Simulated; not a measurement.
All-electron atom: Rb I in [Ar] 3d10 4s2 4p5.75 5s1 5p0.25 (fractional occupations, a model configuration).

Calculated with a radial shooting solver on a logarithmic mesh with Libxc functionals: Dirac Kohn-Sham, LDA (Slater exchange, VWN5 correlation), spin-unpolarised, spherical densities, point nucleus; open shells fill j = l - 1/2 first.

Energy parts (hartree):
part                       energy
total                 -2977.77395
kinetic                3061.60625
electron-nucleus      -7191.29024
Hartree                1249.04166
exchange-correlation    -97.13161

Orbitals (lengths in bohr, moments of r in powers of bohr; r(max) is where P^2 peaks):
| orbital | occ. | eigenvalue (hartree) | <r> | r(max) | <1/r> |
|---|---|---|---|---|---|
| 1s1/2 | 2 | -551.4713 | 0.04034 | 0.02632 | 37.83 |
| 2s1/2 | 2 | -73.73290 | 0.1778 | 0.1499 | 8.490 |
| 2p1/2 | 2 | -66.93950 | 0.1524 | 0.1173 | 8.468 |
| 2p3/2 | 4 | -64.70991 | 0.1565 | 0.1207 | 8.157 |
| 3s1/2 | 2 | -10.98073 | 0.5115 | 0.4516 | 2.819 |
| 3p1/2 | 2 | -8.54625 | 0.5123 | 0.4407 | 2.710 |
| 3p3/2 | 4 | -8.21046 | 0.5229 | 0.4497 | 2.635 |
| 3d3/2 | 4 | -3.93301 | 0.5234 | 0.3905 | 2.402 |
| 3d5/2 | 6 | -3.87596 | 0.5272 | 0.3932 | 2.383 |
| 4s1/2 | 2 | -1.23548 | 1.446 | 1.254 | 0.9310 |
| 4p1/2 | 2 | -0.66774 | 1.683 | 1.397 | 0.7929 |
| 4p3/2 | 3.75 | -0.63398 | 1.722 | 1.427 | 0.7727 |
| 4d3/2 | 0 | -0.01621 | 5.981 | 3.654 | 0.2452 |
| 4d5/2 | 0 | -0.01573 | 6.066 | 3.801 | 0.2412 |
| 5s1/2 | 1 | -0.10481 | 4.874 | 4.062 | 0.2610 |
| 5p1/2 | 0.25 | -0.04102 | 6.838 | 5.669 | 0.1834 |
| 5p3/2 | 0 | -0.03950 | 6.963 | 5.782 | 0.1799 |
| 6s1/2 | 0 | -0.00818 | 13.89 | 11.91 | 0.09453 |

The highest occupied level is 5p1/2 at -1.116 eV. The density falls to 0.001 e/bohr^3 at r = 4.75 bohr.

The calculation behind this took 0.17 s (wall time) on one thread (processor not recorded).
